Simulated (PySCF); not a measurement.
NICS in isomers of C8H8O.

Definitions: NICS(0) = −σiso at the ring centroid; NICS(1) = −σiso and NICS(1)zz = −σzz at ±1 Å along the ring normal z. Level: GIAO PBE0/pcSseg-1 (PySCF, non-relativistic, gas phase) on the GFN2-xTB geometries, one conformer each. Atom numbers follow the mapped SMILES.

Problem. Order these rings by mean NICS(1)zz, lowest (most negative) first (ppm).
A. ring C2–C3–C4–C5–C6–C8–C9 in `[CH3:1][c:2]1[cH:3][cH:4][cH:5][c:6](=[O:7])[cH:8][cH:9]1`
B. ring C2–C3–C4–C5 in `[CH2:1]=[C:2]1[CH:3]=[CH:4]/[C:5]1=[CH:6]\[C:7]([CH3:8])=[O:9]`
C. ring C4–C5–C6–C7–C8–C9 in `[O:1]=[CH:2][CH2:3][c:4]1[cH:5][cH:6][cH:7][cH:8][cH:9]1`
D. ring C3–C4–C5–C6–C7–C8 in `[CH:1]#[C:2][C:3]1=[CH:4][CH2:5][CH2:6][CH2:7][C:8]1=[O:9]`
E. ring C2–C6–C7 in `[OH:1][C@@:2]12[C@H:3]3[CH:4]=[CH:5][C@@H:6]1[C@@H:7]2[CH:8]=[CH:9]3`
F. ring C3–C4–C5–C6–C8–C9 in `[CH2:1]=[CH:2][c:3]1[cH:4][cH:5][c:6]([OH:7])[cH:8][cH:9]1`

Solution. C (-28.9), F (-24.7), E (-17.0), A (-5.5), D (2.2), B (4.7).

```tsv
SMILES	ring	NICS(0)	NICS(1)	NICS(1)zz	HOMA	rms pucker (Å)	ring atoms with four or more neighbours
O=CCc1ccccc1	6-membered carbocycle; formal bonds all aromatic	-8.4	-11.3	-28.9	1.00	0.00	0
C=Cc1ccc(O)cc1	6-membered carbocycle; formal bonds all aromatic	-8.6	-10.4	-24.7	0.99	0.00	0
O[C@@]12[C@H]3C=C[C@@H]1[C@@H]2C=C3	3-membered carbocycle; formal bonds all single	-41.1	-8.9	-17.0	–	0.00	3
Cc1cccc(=O)cc1	7-membered carbocycle; bonds drawn aromatic by RDKit's count	1.4	-2.9	-5.5	0.40	0.00	0
C#CC1=CCCCC1=O	6-membered carbocycle; formal bonds 1 double, 5 single	1.7	-1.7	2.2	–	0.20	3
C=C1C=C/C1=C\C(C)=O	4-membered carbocycle; formal bonds 1 double, 3 single	7.3	-2.1	4.7	-0.68	0.00	0
```

NICS(0) gives another order. The isotropic NICS(1) gives another order. Over the 4 rings with a HOMA value its correlation coefficient with NICS(1)zz is -0.94. HOMA uses Krygowski's 1993 parameters; it is left out where a ring has a four-coordinate atom, a triple bond, no multiple bond or a kind of bond without parameters. NICS(1) and NICS(1)zz are means over the two faces.

Timing: 6 timed runs behind this (PBE0/pcSseg-1 NMR shielding; inputs of 17 atoms) took 20 to 46 s of wall time each (median 29 s), on one thread of Intel Xeon 6975P-C (where recorded). Some hosts were shared, so the times are rough.
